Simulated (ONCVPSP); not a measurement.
## Building the ONCV potential for uranium (PBE, fully relativistic).

ONCVPSP 4.0.1 input, shortened (lines: element, Z, core and valence counts, functional; n l f; lmax; l rc ep ncon nbas qcut; lloc lpopt rc5 dvloc0; l nproj debl; icmod fcfact rcfact), PBE, fully relativistic:

```
  U 92.00   13    5        4      upf
    1    0    2.00
    2    0    2.00
    2    1    6.00
    3    0    2.00
    3    1    6.00
    3    2   10.00
    4    0    2.00
    4    1    6.00
    4    2   10.00
    4    3   14.00
    5    0    2.00
    5    1    6.00
    5    2   10.00
    5    3    3.00
    6    0    2.00
    6    1    6.00
    6    2    1.00
    7    0    1.50
    3
    0    2.80    0.00    4    7    4.10
    1    2.60    0.00    4    7    4.60
    2    4.00    0.00    4    9    4.50
    3    1.40    0.00    4    8    7.20
    4    2    1.05    0.00
    0    2    1.50
    1    2    1.20
    2    1    1.30
    3    1    3.20
    3    2.25    1.35
```

Open shells are filled in proportion to 2j + 1.

All-electron outer shells of the reference configuration (PBE, scalar-relativistic, ld1.x):

```
shell  level (eV)  outermost node (bohr)  outermost maximum (bohr)
   5d     -101.87                   0.43                      0.80
   6s      -50.76                   0.78                      1.35
   6p      -26.14                   0.89                      1.61
   7s       -6.68                   1.75                      3.42
   5f       -6.23                   0.44                      1.05
   6d       -4.99                   1.07                      2.38
```

What the tests gave:

```json
{
 "Cutoffs needed": "132 Ha and 156 Ha (the cutoffs (Ha) at which the residual kinetic energy of the hardest occupied pseudo-wave falls to 1 and 0.1 mHa per electron)",
 "Ghost test": "ghosts flagged at negative energy: s at -62.2 eV; GHOST(+) flagged for d3/2 at 18.3 eV, p3/2 at 22.3 eV, p1/2 at 53.1 eV; a true bound ghost makes a file unfit for plane-wave use",
 "Largest excitation error": "+47 meV (all-electron minus pseudo) for 5f2 6s2 6p6 6d0 7s0, out of 4 test configurations",
 "rms error of d²Exc/dni dnj": "7.52 mHa without and 4.51 mHa with the model core"
}
```

Generation and tests took about 11 s on one core of a shared server CPU.
